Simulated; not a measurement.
Program: an electronic-structure code.

The input (input.yaml):

```yaml
crystal:
  periodic: [false, false, false]
  atoms:
    - { symbol: C, position_ang: [-0.121679, -0.584669, -1.014533] }
    - { symbol: "N", position_ang: [0.16725, -1.236384, 0.056462] }
    - { symbol: Si, position_ang: [0.107673, 0.376691, 0.806143] }
    - { symbol: O, position_ang: [-0.263205, 0.785154, -0.850172] }
    - { symbol: H, position_ang: [-0.268044, -0.968401, -2.026785] }
    - { symbol: H, position_ang: [-1.002036, 0.663276, 1.744101] }
    - { symbol: H, position_ang: [1.38003, 0.964334, 1.284795] }
basis:
  gaussian: { orbitals: "6-31G*" }
hamiltonian:
  xc: b3lyp
neb:
  order_check: false
  images: 6
  f_tol: 0.05
  max_iterations: 8
  climbing: false
  final_atoms:
    - { symbol: H, position_ang: [1.24091431, 0.99375418, 0.97771948] }
    - { symbol: H, position_ang: [-1.16275233, 0.50864639, 1.19669359] }
    - { symbol: H, position_ang: [-0.86819011, 0.82911398, -1.67270406] }
    - { symbol: O, position_ang: [-0.11629286, 1.09774654, -1.12651157] }
    - { symbol: Si, position_ang: [0.04997929, 0.39273489, 0.35467701] }
    - { symbol: "N", position_ang: [0.33628452, -1.3291399, 0.1945366] }
    - { symbol: C, position_ang: [0.52004617, -2.49285508, 0.07559994] }
  initial_path: idpp
```

Command:

```bash
$ dft run input.yaml --threads 1 --pin off --max-ram 2048MiB --backend cpu --events-out ev --progress --plain --runs-dir out
```

**Question.** What does the program answer?

**Answer.** The input was rejected before any iteration.

```
Error: 6 input errors — fix all and re-run
  1. invalid value for `neb.final_atoms`: atom 0 is H but atom 0 of crystal.atoms is C — the final endpoint must list the same atoms in the same order
  2. invalid value for `neb.final_atoms`: atom 1 is H but atom 1 of crystal.atoms is N — the final endpoint must list the same atoms in the same order
  3. invalid value for `neb.final_atoms`: atom 2 is H but atom 2 of crystal.atoms is Si — the final endpoint must list the same atoms in the same order
  4. invalid value for `neb.final_atoms`: atom 4 is Si but atom 4 of crystal.atoms is H — the final endpoint must list the same atoms in the same order
  5. invalid value for `neb.final_atoms`: atom 5 is N but atom 5 of crystal.atoms is H — the final endpoint must list the same atoms in the same order
  6. invalid value for `neb.final_atoms`: atom 6 is C but atom 6 of crystal.atoms is H — the final endpoint must list the same atoms in the same order
```

Time and hardware: the B3LYP/6-31G* path search behind this (7 atoms in its input) lasted 0.03 s of wall time on one thread of AMD EPYC 9R45 (Zen 5). The host was shared, so the time is rough. The program was a development build.
